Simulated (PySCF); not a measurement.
# Sm(III) with different ligands

Computed with PySCF 2.14.0, PBE0, def2-SVP on the ligands, density fitting, scalar-relativistic core potentials, no spin-orbit coupling, vacuum. The metal has lcecp-1-SVP with ECP51. Each complex is relaxed within the symmetry of a template of the same shape. Distances are means of the shortest metal–ligand contacts, charges and spins Mulliken's; removal energies are rigid, with the ligand's formal charge and no counterpoise, so too large; for an anion taken off a cation in vacuum most of it is the attraction of opposite charges, and multiply charged cations can part far more cheaply with an electron moved from ligand to metal. lcecp potentials hold a fixed number of 4f electrons in the core, out of states, spins and gaps. Ligands: NC cyanide bound by N.

```csv
complex,point group,M–first ligand (Å),charge on M (e),dipole (D),removal of one first-named ligand (eV),"strongest infrared band, degenerate modes summed (cm⁻¹)",unstable modes (below −25 cm⁻¹)
Sm(CH3)3,C3,2.409,1.11,4.58,9.27,396,0
Sm(OH)3,C3v,2.096,1.10,0.55,10.97,372,0
Sm(SH)3,"C3, nearly C3h",2.626,0.86,0.44,8.95,311,0
Sm(NH2)3,D3h,2.254,1.07,0.00,9.99,–,4
Sm(CN)3,D3h,2.398,1.45,0.00,8.71,–,1 (soft)
```

**Question.** A further member has point group D3h, M–first ligand (Å) 2.251, charge on M (e) 1.42, dipole (D) 0.00, removal of one first-named ligand (eV) 8.80, strongest infrared band, degenerate modes summed (cm⁻¹) 2129, unstable modes (below −25 cm⁻¹) 0 (lowest -20 cm⁻¹, within noise). Which complex is it?

**Answer.** Sm(NC)3. Other answers can fit too; this one was computed.

Members with unstable modes aren't minima as they stand: saddle points kept by symmetry or, where the modes are soft, flat surfaces and noise. Moved off a saddle point of the template and relaxed again: Sm(CH3)3, Sm(SH)3. One start shape was tried for each, so a minimum needn't be the lowest isomer.

Time and hardware: 24 timed runs behind this (inputs of 7 to 13 atoms) needed 1 s to 4.1 min of wall time each (median 39 s), on 2 threads of various Arm Neoverse and Intel Xeon processors. The hosts were shared with other jobs.
